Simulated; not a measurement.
Results of a calculation; reference values are marked as such.
Np84+, configuration [He] 2s2 2p5. Code: a radial shooting solver on a logarithmic mesh with Libxc functionals. Model: non-relativistic Kohn-Sham, LDA (Slater exchange, Perdew-Wang correlation), spin-unpolarised, spherical densities, point nucleus; relativity is left out, which matters for an element this heavy.

Unscreened Slater integrals over Kohn-Sham orbitals (eV).

F0(2p,2p): 440.54
F2(2p,2p): 212.22
F0(2p,2s): 395.49
G1(2p,2s): 217.73
F0(2p,1s): 591.81
G1(2p,1s): 119.13
F0(2s,2s): 368.02
F0(2s,1s): 514.12
G0(2s,1s): 52.273
F0(1s,1s): 1571.0

Derived for the open shells (J is the average intra-shell exchange parameter used in DFT+U). 2p: J = F2/5 = 42.44 eV.

The run behind this needed 0.02 s of wall time on one thread (processor not recorded).
